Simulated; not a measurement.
`C[Se][InH][F]` + `C[SeH]` → `C[Se][Se]C` + `[F][InH2]` at 298.15 K and 1 bar (ligand exchange at the Se–In bond).

Calculated with an electronic-structure code (gas phase, PBE0-D4/def2-TZVP geometries, no zero-point term in ΔE). CCSD(T)/CBS adds triple-zeta CCSD(T) − MP2 to the extrapolated MP2 energy (def2 sets, frozen cores). Elements past krypton have def2 core potentials. For In, Se outer-core shells are correlated without core-valence functions, which leaves a few kJ/mol of doubt a bond. Scalar relativity is left out up to krypton. One conformer a species, not always the lowest.

| species | CCSD(T)/CBS energy (Eh) | H − E (kJ/mol) | S (J/(mol·K)) |
| --- | --- | --- | --- |
| `C[Se][InH][F]` | -2730.82981 | 142.2 | 370.5 |
| `C[SeH]` | -2441.15625 | 129.5 | 267.5 |
| `C[Se][Se]C` | -4881.13983 | 219.2 | 358.3 |
| `[F][InH2]` | -290.81142 | 47.3 | 264.9 |

H − E and S are ideal-gas, rigid-rotor, harmonic terms from PBE0-D4/def2-TZVP, for one conformer and one mirror image of each species. 1 Eh = 2625.50 kJ/mol, R = 8.31446 J/(mol·K).

Task: By hand: ΔE, ΔH, ΔS and ΔG.

Result: ΔE = (-4881.13983) + (-290.81142) − (-2730.82981) − (-2441.15625) = 0.03481 Eh = 91.4 kJ/mol. Δ(H − E) = 219.2 + 47.3 − 142.2 − 129.5 = -5.2, so ΔH = 86.2 kJ/mol. ΔS = 358.3 + 264.9 − 370.5 − 267.5 = -14.8 J/(mol·K). ΔG = 86.2 − 298.15 × (-14.8)/1000 = 90.6 kJ/mol.

Task: By hand: the equilibrium constant, and the temperature at which ΔG would vanish if ΔH and ΔS stayed fixed.

Result: log₁₀ K = −ΔG/(RT ln 10) = -15.9. ΔH and −TΔS have one sign here, so there is no such temperature.

The number of gas molecules stays the same, so ΔS is small and ΔH decides. A doubt of 5 kJ/mol in ΔE shifts log₁₀ K by 0.9 here. Other conformers and mirror images would add mixing entropy, several J/(mol·K) or more a flexible species. Modes under 60 cm⁻¹, often nearly free rotors, make the harmonic entropy too high. These are equilibria of isolated gas molecules and say nothing of rates. Largest T1 diagnostic: 0.016 (customary marks: 0.02 for closed shells, 0.045 for open ones).

Wall times of runs on species here (4 to 10 atoms): PBE0-D4/def2-TZVP relaxation (4 runs), 6 s to 2.2 min each; PBE0-D4/def2-TZVP vibrational analysis (4 runs), 18 s to 2.2 min each. They ran on 2 to 4 threads of Arm Neoverse V1 or Intel Xeon Platinum 8488C (where recorded). Some hosts were shared with other jobs. The program was a development build.
